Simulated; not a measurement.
All-electron atom: No IV in [Rn] 5f13.

Calculated with a radial shooting solver on a logarithmic mesh with Libxc functionals: Dirac Kohn-Sham, BLYP, spin-unpolarised, spherical densities, point nucleus; open shells fill j = l - 1/2 first.

Energy parts (eV):
part                       energy
total                 -1001701.96
kinetic                1320835.67
electron-nucleus      -2671360.62
Hartree                 364734.79
exchange-correlation    -15911.80

Orbitals (lengths in bohr, moments of r in powers of bohr; <r^-3> diverges for s and p1/2):
| orbital | occ. | eigenvalue (eV) | <r^4> | <1/r> | <r^-3> | <r> |
|---|---|---|---|---|---|---|
| 1s1/2 | 2 | -150042.0 | 1.095e-07 | 151.4 | - | 0.01157 |
| 2s1/2 | 2 | -29210.27 | 0.00001404 | 39.23 | - | 0.04770 |
| 2p1/2 | 2 | -28235.23 | 7.766e-06 | 39.00 | - | 0.03802 |
| 2p3/2 | 4 | -21733.95 | 0.00001798 | 25.71 | 51760 | 0.04974 |
| 3s1/2 | 2 | -7624.708 | 0.0005001 | 14.02 | - | 0.1251 |
| 3p1/2 | 2 | -7186.110 | 0.0004165 | 13.87 | - | 0.1168 |
| 3p3/2 | 4 | -5647.717 | 0.0007649 | 10.34 | 13450 | 0.1377 |
| 3d3/2 | 4 | -4991.721 | 0.0004708 | 10.24 | 2418 | 0.1180 |
| 3d5/2 | 6 | -4701.703 | 0.0005551 | 9.622 | 1739 | 0.1240 |
| 4s1/2 | 2 | -2073.452 | 0.009674 | 5.999 | - | 0.2695 |
| 4p1/2 | 2 | -1870.956 | 0.009616 | 5.870 | - | 0.2665 |
| 4p3/2 | 4 | -1449.593 | 0.01642 | 4.662 | 3755 | 0.3061 |
| 4d3/2 | 4 | -1140.139 | 0.01623 | 4.491 | 648.2 | 0.2992 |
| 4d5/2 | 6 | -1066.457 | 0.01864 | 4.271 | 451.5 | 0.3103 |
| 4f5/2 | 6 | -658.6178 | 0.01690 | 4.038 | 118.3 | 0.2921 |
| 4f7/2 | 8 | -637.9075 | 0.01804 | 3.956 | 109.0 | 0.2974 |
| 5s1/2 | 2 | -502.8190 | 0.1544 | 2.731 | - | 0.5451 |
| 5p1/2 | 2 | -418.6382 | 0.1773 | 2.611 | - | 0.5607 |
| 5p3/2 | 4 | -307.4597 | 0.3075 | 2.145 | 983.5 | 0.6434 |
| 5d3/2 | 4 | -186.8626 | 0.4633 | 1.926 | 146.7 | 0.6997 |
| 5d5/2 | 6 | -170.5687 | 0.5434 | 1.836 | 99.95 | 0.7275 |
| 6s1/2 | 2 | -93.6453 | 3.648 | 1.137 | - | 1.194 |
| 6p1/2 | 2 | -68.1520 | 5.712 | 1.013 | - | 1.321 |
| 6p3/2 | 4 | -50.4729 | 11.89 | 0.8140 | 144.6 | 1.584 |
| 5f5/2 | 6 | -37.4241 | 2.917 | 1.336 | 14.81 | 0.9955 |
| 5f7/2 | 7 | -34.9626 | 3.403 | 1.295 | 13.18 | 1.028 |
| 7s1/2 | 0 | -25.5214 | 116.4 | 0.4417 | - | 2.867 |
| 6d3/2 | 0 | -24.4142 | 52.51 | 0.5619 | 10.84 | 2.239 |
| 6d5/2 | 0 | -23.2456 | 62.67 | 0.5326 | 7.094 | 2.348 |

The highest occupied level is 5f7/2 at -34.963 eV. Summed over all electrons, <r^2> = 47.23 bohr^2, which gives a Langevin (diamagnetic) susceptibility term of -37.4 x 10^-6 cm^3/mol. The density falls to 0.001 e/bohr^3 at r = 3.28 bohr.

Timing: the run behind this took 0.27 s on one thread (processor not recorded).
